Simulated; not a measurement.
Input:

Input:
```yaml
crystal:
  periodic: [false, false, false]
  atoms:
    - {symbol: Cs, position_ang: [-0.00000000, -0.00000000, -1.29303616]}
    - {symbol: Br, position_ang: [0.00000000, 0.00000000, 2.03191397]}
basis:
  gaussian:
    orbitals: def2-TZVPD
hamiltonian:
  xc: {name: LC-wPBE}
total_charge: -1
magnetization: {spin_polarized: true, initial_magnetization: 1}
output: {forces: true}
```

**Question.** Predict the final energy.

**Answer.** -2594.08928 Eh (LC-wPBE/def2-TZVPD). The basis has 89 functions.
